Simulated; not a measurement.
System: C₂H₂BrF, charge 0, singlet. C2H2BrF (1-bromo-1-fluoroethene, SMILES FC(Br)=C).
B3LYP-D3(BJ)/def2-TZVP minimum from the program:
```
C
C 1 1.3180
F 1 1.3335 2 122.71
H 2 1.0772 1 120.80 3 180.00
H 2 1.0811 4 119.71 1 -180.00
Br 1 1.8906 2 125.44 4 0.00
```
Charge 0, spin multiplicity 1.

Atomisation energy term by term, kcal/mol (programs: the program). UHF or UKS for unpaired electrons; spin-orbit terms are left out. Correlated methods leave the cores frozen (noble-gas shells, and filled d and f shells in the p block). No relativity. CBS(X,Y): correlation extrapolated as X^-3, Hartree-Fock from the larger set (Q,5: extrapolated as (X+1)exp(-9√X)). A bracket is a step between two methods taken in the basis named. For partners of very few electrons the exact lower level stands in for a higher one. Spin-orbit terms, left out, reach several kcal/mol for Br and I, and more for heavier atoms.

| term | basis | kcal/mol |
|---|---|---|
| Hartree-Fock | CBS(cc-pVQZ,cc-pV5Z) | 373.65 |
| CCSD correlation | CBS(cc-pVQZ,cc-pV5Z) | 149.23 |
| (T) | CBS(cc-pVQZ,cc-pV5Z) | 13.68 |
| CCSDT(Q) - CCSD(T) | cc-pVDZ | 0.68 |
| minus zero-point energy | B3LYP-D3(BJ)/def2-TZVP, harmonic | -21.58 |
| sum: D0 |  | 515.7 |
